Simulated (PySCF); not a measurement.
## Heteronuclear NMR

Structure with atom numbers: `[NH2:1][Si@@H:2]([SiH3:3])[CH:4]1[CH2:5][CH2:6]1`; H(Xn) means a hydrogen on atom n. Ha(C5), Ha(C6) are cis to Si2 on the ring; Hb(C5), Hb(C6) are trans to Si2 on the ring.

Computed data (PySCF 2.14): GFN2-xTB geometry, GIAO PBE0/pcSseg-1 shieldings. One computed conformer, averaged over atoms made equivalent by symmetry, fast rotation or ring inversion, relativity neglected, gas phase.

**Question.** Where does ²⁹Si resonate?

**Answer.** 
```
atoms                    environment  σ (ppm)  δ (ppm)
  Si2  silicon bonded to C, N, Si, H    379.2    -31.7
  Si3      silicon bonded to Si, 3 H    469.4   -105.9
```

Shieldings were converted by a linear fit to measured shifts: ²⁹Si (scatter 8.9 ppm rms, 25.8 ppm with the 6 outliers that the fit left out vs TMS, solution or neat liquid). A few per cent of atoms miss by over 2 rms, more outside the fitted compound classes.

On a 400 MHz spectrometer ²⁹Si resonates near 79.5 MHz, so 1 ppm is 79.5 Hz.

**Question.** Predict the ¹⁵N NMR data.

**Answer.** 
| atoms | environment | σ (ppm) | δ (ppm) |
| --- | --- | --- | --- |
| N1 | nitrogen bonded to Si, 2 H | 265.6 | -392.8 |

Shieldings were converted by a linear fit to measured shifts: ¹⁵N (scatter 6.3 ppm rms vs CH3NO2, solution or neat liquid). Occasional misses reach two or three times the rms, and more in compound classes unlike the fitted ones.

On a 400 MHz spectrometer ¹⁵N resonates near 40.5 MHz, so 1 ppm is 40.5 Hz.

The PBE0/pcSseg-1 NMR shielding run behind this (17 atoms in its input) took 54 s of wall time on one thread of Intel Xeon Platinum 8375C, with a peak memory of 0.78 GiB. The host was shared, so the time is rough.
